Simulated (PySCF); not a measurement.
# Shieldings and the share of exact exchange

Molecule: `C=CCN[SiH3]`, C$_{3}$H$_{9}$NSi.

Numbering as in the mapped SMILES `[CH2:1]=[CH:2][CH2:3][NH:4][SiH3:5]`; H(Xn) means a hydrogen on atom n. Ha(C1) is cis to C3; Hb(C1) is trans to C3.

GIAO shieldings (ppm, equivalent atoms averaged) in PySCF 2.14 on the PBE0-D3(BJ)/def2-SVP geometry, basis pcSseg-1, gas phase, non-relativistic:

```csv
functional,exact exchange (%),σ(C3),σ(Si5)
BLYP,0,119.5,384.5
BP86,0,124.8,389.8
PBE,0,125.0,391.0
B3LYP,20,125.9,395.4
PBE0,25,132.3,404.8
BHandHLYP,50,133.9,412.8
HF,100,146.0,445.1
```

(1) Fit each shielding as a line in the percentage of exact exchange.

(2) What does the line predict for mPW1PW91 (25 %), and what does the run give?

## Answers

(1) σ(C3) = 123.3 + 0.23 x (rms 2.2 ppm); σ(Si5) = 387.8 + 0.56 x (rms 2.9 ppm). The functionals also differ in their semilocal parts, which the line can't hold; Hartree–Fock has no correlation at all.

(2) σ(C3): 129.1 predicted, 131.7 computed; σ(Si5): 401.8 predicted, 403.1 computed ppm.

Time and hardware: 8 timed runs behind this (inputs of 14 atoms) needed 4.3 to 14 s of wall time each (median 8.6 s), on one thread of Arm Neoverse V2. Of these: HF/pcSseg-1 NMR shielding, 4.3 s; BP86/pcSseg-1 NMR shielding, 14 s. Each time covers all that its run computed. The hosts were shared with other jobs, which can slow a run.
